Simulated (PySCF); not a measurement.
**Optical rotation: SMILES C[C@@H]1[GeH2][CH2][C@]1(S)C#N, C5H9GeNS**

Molfile (atoms numbered from 1):
```
C5H9GeNS
     RDKit          3D

 17 17  0  0  0  0  0  0  0  0999 V2000
   -1.8826   -0.4744    0.6721 C   0  0  0  0  0  0  0  0  0  0  0  0
   -0.8061    0.5699    0.4249 C   0  0  2  0  0  0  0  0  0  0  0  0
   -0.9621    1.4356   -1.3658 Ge  0  0  0  0  0  4  0  0  0  0  0  0
    0.3834   -0.0001   -1.6056 C   0  0  0  0  0  0  0  0  0  0  0  0
    0.5617   -0.0248   -0.0651 C   0  0  1  0  0  0  0  0  0  0  0  0
    1.8277    1.1932    0.4718 S   0  0  0  0  0  0  0  0  0  0  0  0
    0.8896   -1.3375    0.4843 C   0  0  0  0  0  0  0  0  0  0  0  0
    1.1240   -2.3949    0.8964 N   0  0  0  0  0  0  0  0  0  0  0  0
   -2.0570   -1.1137   -0.2083 H   0  0  0  0  0  0  0  0  0  0  0  0
   -2.8374    0.0136    0.9178 H   0  0  0  0  0  0  0  0  0  0  0  0
   -1.6137   -1.1383    1.5093 H   0  0  0  0  0  0  0  0  0  0  0  0
   -0.6814    1.2070    1.3134 H   0  0  0  0  0  0  0  0  0  0  0  0
   -2.3095    1.2198   -2.0798 H   0  0  0  0  0  0  0  0  0  0  0  0
   -0.4822    2.8839   -1.5202 H   0  0  0  0  0  0  0  0  0  0  0  0
    1.3059    0.1454   -2.1811 H   0  0  0  0  0  0  0  0  0  0  0  0
   -0.1132   -0.9193   -1.9541 H   0  0  0  0  0  0  0  0  0  0  0  0
    2.8441    0.6827   -0.2585 H   0  0  0  0  0  0  0  0  0  0  0  0
  1  2  1  0
  2  3  1  0
  3  4  1  0
  4  5  1  0
  5  6  1  0
  5  7  1  1
  7  8  3  0
  5  2  1  0
  1  9  1  0
  1 10  1  0
  1 11  1  0
  2 12  1  1
  3 13  1  0
  3 14  1  0
  4 15  1  0
  4 16  1  0
  6 17  1  0
M  END
```

Method: TDDFT BHandHLYP/def2-SVPD circular dichroism and optical rotation, one conformer, gas phase (PySCF). Geometry: PBE0-D3(BJ)/def2-SVP.

The molecule is flexible and this is one conformer; a measurement averages over conformers. The calculation is non-relativistic, which matters for the atoms heavier than Zn.

Stereocentres: C2 S, C5 R.

Question: What is the specific rotation at 633, 589.3, 546, 436, 405, 365, 355 nm?

Answer: [α] in deg dm⁻¹ (g/mL)⁻¹:
```tsv
λ (nm)	origin-invariant length gauge	modified velocity gauge	length gauge (centre of mass)	isotropic polarisability (au)
633	-122.2	-121.7	-122.0	111.1
589.3	-144.6	-144.0	-144.4	111.5
546	-173.9	-173.3	-173.7	112.1
436	-312.0	-311.4	-311.7	114.4
405	-384.9	-384.5	-384.6	115.4
365	-529.6	-529.8	-529.3	117.3
355	-580.0	-580.4	-579.6	117.8
```

Question: And for the mirror image at 589.3 nm?

Answer: +144.6 deg dm⁻¹ (g/mL)⁻¹ (origin-invariant length gauge): the same size and the opposite sign.

Question: What is the molar rotation [Φ] = [α]·M/100 of the geometry above at 589.3 nm?

Answer: With M = 187.82 g/mol, -271.6 deg cm² dmol⁻¹ (origin-invariant length gauge).

The first excitation lies at 5.58 eV (222 nm) with R = -9.4 × 10⁻⁴⁰ esu² cm² (velocity form).

The PySCF run behind this (17 atoms in its input) needed 3.5 min of wall time on one thread of Arm Neoverse V1, with a peak memory of 1.2 GiB. The host was shared, so the time is rough.
